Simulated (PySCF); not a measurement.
## Dipole moment and polarisability of Mo(H2S)(CO)5

Compound: Mo(H2S)(CO)5, C₅H₂MoO₅S (singlet state).
Geometry (PBE0-D3(BJ)/def2-SVP, Å), atoms numbered from 1 in this order:
```
atom  x, y, z in Å
Mo1    0.1094    0.0031   -0.2180
S2     0.1325    0.0066    2.3751
H3    -0.7941    0.9232    2.7403
H4    -0.6650   -1.0223    2.7453
C5     0.1427    0.0075   -2.1946
O6     0.1559    0.0098   -3.3438
C7     2.1568   -0.0101   -0.2097
O8     3.3000   -0.0191   -0.2461
C9    -1.9312    0.0173   -0.2621
O10   -3.0754    0.0264   -0.3073
C11    0.1270    2.0467   -0.2356
O12    0.1365    3.1908   -0.2707
C13    0.0967   -2.0399   -0.2455
O14    0.0887   -3.1839   -0.2841
```

Level: CAM-B3LYP/def2-SVPD (PySCF), static field, nuclei fixed, core orbitals frozen in the response. The polarisability tensor in these axes (au):

```
x   151.26   0.00  -2.16
y     0.00 152.12  -0.02
z    -2.16  -0.02 138.96
```

**Question.** Diagonalise the tensor; give its mean and Δα, where Δα² is half the sum of the squared differences of the eigenvalues.

**Answer.** Principal values 138.59, 151.63 and 152.12 au; mean 147.45 au = 21.85 Å³ = 24.31 × 10⁻⁴⁰ C²·m²/J; Δα = 13.29 au (9 % of the mean).

**Question.** What is the dipole moment, and where does it point?

**Answer.** (-1.01, -0.07, 4.49) D, 4.60 D in size, pointing from the negative to the positive side. Measured along this direction, the outermost atoms are O6 at the negative end and H4 and H3 at the positive end.

**Question.** Form Σ f/ω² (atomic units) for the 10 lowest TDDFT singlets, given as eV and f, and set it beside the mean polarisability, which is this sum over all singlets: 3.31, 0.0119; 3.35, 0.0007; 3.42, 0.0117; 3.72, 0.0000; 3.84, 0.0000; 3.99, 0.0017; 4.12, 0.0104; 4.22, 0.0031; 4.30, 0.0065; 4.42, 0.0002.

**Answer.** They add up to 2.52 au, 1.7 % of the 147.45 au; the largest single term is 0.80 au, from the state at 3.31 eV. Terms in order: 0.80, 0.05, 0.74, 0.00, 0.00, 0.08, 0.45, 0.13, 0.26, 0.01 au. Higher excitations give the rest. The strengths listed sum to 0.046.

**Question.** How large is μ²/3kT at 298 K beside α?

**Answer.** In Gaussian units μ²/3kT = 171.48 Å³ against 21.85 Å³, a ratio of 7.85; the Debye molar polarisation (4π/3)N_A(α + μ²/3kT) is 487.7 cm³/mol, leaving out the vibrational part.

**Question.** What depolarisation ratio follows for Rayleigh scattering of linearly polarised light, taking the static tensor?

**Answer.** ρ = 3Δα²/(45ᾱ² + 4Δα²) = 530.3/(978339 + 707.0) = 0.000542.

**Question.** What would n − 1 = 2πNα be for an ideal gas of these molecules at 298.15 K and 1 atm, electronic part alone?

**Answer.** N = p/kT = 2.4615 × 10¹⁹ cm⁻³, so n − 1 = 2π × N × 21.85 × 10⁻²⁴ cm³ = 3379 × 10⁻⁶ at long wavelengths.

Isolated species at its PBE0-D3(BJ)/def2-SVP geometry, gas phase. Atoms past krypton carry effective core potentials; spin–orbit coupling is left out.

Time and hardware: the TDDFT CAM-B3LYP/def2-SVPD run behind this (14 atoms in its input) needed 22 min (wall time) on one thread of AMD EPYC, with a peak memory of 1.8 GiB. The host was shared with other jobs, which can slow a run.
